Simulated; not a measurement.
Starting geometry of a relaxation: Si(Me)2Cl2, multiplicity 3.

```xyz
11

C      1.4689    -0.5848    -0.3773
Si     0.0341     0.6566    -0.0919
C     -1.5087    -0.1761     0.5621
Cl     0.6233     2.1037     1.1882
Cl    -0.3834     1.6157    -1.9162
H      1.1997    -1.3549    -1.0957
H      2.3741    -0.0602    -0.7761
H      1.7180    -1.0561     0.5317
H     -2.3328     0.5189     0.6778
H     -1.8702    -0.9660    -0.1797
H     -1.3231    -0.6967     1.4770
```
Charge 0, spin multiplicity 3.

Task: Describe the outcome of relaxing it with PBE0/def2-TZVP, unrestricted.

Result: After 47 energy evaluations the energy has fallen by 65.1 kcal/mol and it ends as separated C2H6ClSi + Cl (closest contact Cl5···H6 3.5 Å), SMILES C[Si](C)Cl.[Cl]. Against the intended bonding: No longer counted as bonds: Si2–Cl5 (2.10 → 4.26 Å). The end point (Cs): very flat minimum (lowest mode 14 cm⁻¹; its symmetry is not resolved).

Final geometry:
```xyz
11

C      1.5121    -0.3221    -0.2964
Si     0.2058     0.7672     0.4813
C     -1.4623    -0.0727     0.5808
Cl     0.8138     1.2317     2.4114
Cl    -0.9950     0.7781    -3.6106
H      1.2320    -0.5657    -1.3243
H      2.4815     0.1786    -0.3103
H      1.6125    -1.2537     0.2696
H     -2.1947     0.5696     1.0723
H     -1.8235    -0.3064    -0.4239
H     -1.3823    -1.0043     1.1500
```

At this level the state lies 112.3 kcal/mol above the end found at multiplicity 1. At the end point <S²> = 2.01. Which piece holds the spin is not read from the run. Distances between the pieces and their soft modes are only loosely converged. Bonds are judged by distance (1.2 times the sum of covalent radii, 1.32 for bridging hydrogen, 1.5 where pieces are held stiffly; atoms across a flat four-ring of two O, N, S or halogen bridges, and doubly bridged s-block atoms, are not joined).
